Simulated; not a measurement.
Values are calculated unless marked as measured or tabulated.
Minus the highest occupied eigenvalue as an estimate of the ionisation energy, Pu80+ to Pu93+. The LB94 potential has the -1/r tail that LDA and GGA lack but no energy functional. Level of theory: Dirac Kohn-Sham, LB94 model potential, spin-unpolarised, spherical densities, finite nucleus; open shells fill j = l - 1/2 first; Fermi nuclear charge, rms radius 5.8948 fm (a radial shooting solver on a logarithmic mesh with Libxc functionals).

species	configuration	HOMO	-e(HOMO) (eV)	<r> (bohr)	IE, NIST (eV)	kind
Pu80+	[Ne] 3s2 3p2	3p1/2	12107.5	0.124	12060	theory
Pu81+	[Ne] 3s2 3p1	3p1/2	12299.6	0.123	12260	theory
Pu82+	[Ne] 3s2	3s1/2	12714.2	0.132	12660	theory
Pu83+	[Ne] 3s1	3s1/2	12893.7	0.131	12840	theory
Pu84+	[Ne]	2p3/2	26473	0.0536	26480	theory
Pu85+	[He] 2s2 2p5	2p3/2	26917	0.0533	26920	theory
Pu86+	[He] 2s2 2p4	2p3/2	27364	0.0530	27400	theory
Pu87+	[He] 2s2 2p3	2p3/2	27812	0.0528	27840	theory
Pu88+	[He] 2s2 2p2	2p1/2	32869	0.0426	32800	theory
Pu89+	[He] 2s2 2p1	2p1/2	33425	0.0424	33400	theory
Pu90+	[He] 2s2	2s1/2	34245	0.0527	34100	theory
Pu91+	[He] 2s1	2s1/2	34684	0.0525	34626	theory
Pu92+	[He]	1s1/2	136734	0.0132	136305	theory
Pu93+	1s1	1s1/2	138479	0.0131	138640	theory

Reference values: NIST Atomic Spectra Database (exp. = measured, semi-emp. = semi-empirical, theory = theoretical value adopted there). Spin polarisation and multiplet splitting are left out.

Beside tabulated values, note that spin-unpolarised runs miss the spin-polarisation part of the exchange energy of open shells.

Run times: 14 timed runs behind this needed 0.01 to 0.06 s of wall time each (median 0.04 s), on one thread (processor not recorded).
